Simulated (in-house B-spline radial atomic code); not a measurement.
Solving the quasi-particle equation for 6s up of the polonium ion Po⁵⁺

Configuration [Xe] 4f14 5d10 6s1, highest spin, start LDA VWN5; correlation leaves out the 12 deepest shells. Computed with an all-electron radial atomic-structure program (B-spline basis): all electrons, scalar-relativistic (spin-free one-electron X2C), finite nucleus, each spin shell either full or empty, empty states to l = 9 with an (l + 1/2)⁻⁴ tail; G0W0 by contour deformation at full frequency.

At the mean-field level ε = -66.494 eV the matrix elements are Σx = -22.062 eV, v_xc = -18.941 eV and Σc(ε) = -2.276 eV, and the slope of the correlation self-energy is dΣc/dω = -0.0336. The quasi-particle energy solves E = ε + Σx − v_xc + Σc(E).

(1) What does the linearised equation give?

(2) How does that compare with the full solution and with static screening?

Results:

(1) Z = 1/(1 − dΣc/dω) = 1/1.0336 = 0.9675. The first-order shift is Σx − v_xc + Σc(ε) = -22.062 − (-18.941) + (-2.276) = -5.397 eV, so E ≈ ε + Z × shift = -66.494 + 0.9675 × (-5.397) = -71.716 eV.

(2) Solving the equation at full frequency dependence gives E = -71.722 eV, where Σc = -2.108 eV and the weight is 0.970; the linearised value is off by 6 meV. Leaving Z out would give -71.891 eV. Static COHSEX puts -3.956 eV in place of Σc and gives -73.571 eV, 1.85 eV deeper.

Cost: the run behind this took 3 s (wall time) on one thread of Arm Neoverse V1. The host was shared, so the time is rough.
